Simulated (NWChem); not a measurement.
```csv
,SMILES,formula,geometry optimised at
A,O1[SiH2]O[SiH]1N,Si2NH5O2,PBE0/def2-SVP
B,O=C=N[Si@@H](O)Cl,CH2ClNO2Si,B3LYP/6-31G* (spherical d)
C,FC(C(F)(F)F)(C(F)(F)F)F,C3F8,PBE-D3(BJ)/def2-SVP
D,N[Si](N)(F)F,SiN2H4F2,B3LYP/6-31G* (spherical d)
```

Rank by dipole moment, lowest first, as NWChem gives it at TPSS/cc-pVDZ. Flexible species stand in one conformer each, which need not be the lowest.

C (0.08 D), B (1.38 D), A (1.80 D), D (2.45 D)
